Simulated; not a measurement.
Program: an electronic-structure code. Geometries: PBE0-D4/def2-TZVP. ΔE: electronic, gas phase. CCSD(T)/CBS is the MP2 limit (def2-TZVPP, def2-QZVPP) plus CCSD(T) − MP2 in def2-TZVPP, frozen cores. Functionals use def2-TZVPP. Scalar relativity is left out up to krypton. Each species was taken in one conformer, which may not be the lowest.

`CN([SiH3])B[SiH3]` + `[OH][Zn][O][SiH3]` → `[SiH3][O][Zn][O][SiH3]` + `CNB[SiH3]`  (ligand exchange at the Si–N bond)

```csv
level,ΔE (kcal/mol)
PBE0-D4,-17.8
ωB97M-V,-18.5
```

What does CCSD(T)/CBS give? (Best estimate.)

The program gave: -18.5 kcal/mol. The listed levels differ from it by 0.7, 0.0 kcal/mol.

Largest T1 diagnostic among the species: 0.016.

From PBE to PBE0 (25 % exact exchange), in def2-TZVPP and without D4, ΔE moves by −1.4 kcal/mol. In def2-TZVPP, CCSD(T) changes the Hartree–Fock value by +6.9 kcal/mol (the triples alone add +1.1 kcal/mol) and MP2 changes it by +7.5 kcal/mol. The D4 term adds +2.6 kcal/mol with B3LYP and +1.4 kcal/mol with PBE0; it sums over pairs of atoms, weighted by their polarisabilities, and B3LYP, whose exchange is more repulsive, gets the larger term.

B3LYP here is the variant with VWN-RPA as its local correlation; programs differ in this.

CCSD(T)/CBS has its own doubt, a few kJ/mol, so smaller differences from it don't rank the levels.

Wall-clock times of runs on species here (8 to 15 atoms): PBE0-D4/def2-TZVPP single point (4 runs), 1.6 to 4.8 s each on 2 to 4 threads, plus one NVIDIA H100 GPU for one of the runs; CCSD(T)/def2-TZVPP single point (2 runs), 3.8 to 9.9 min each on 2 to 4 threads. They ran on various AMD EPYC and Arm Neoverse processors. The hosts and some GPUs were shared with other jobs. The program was a development build.
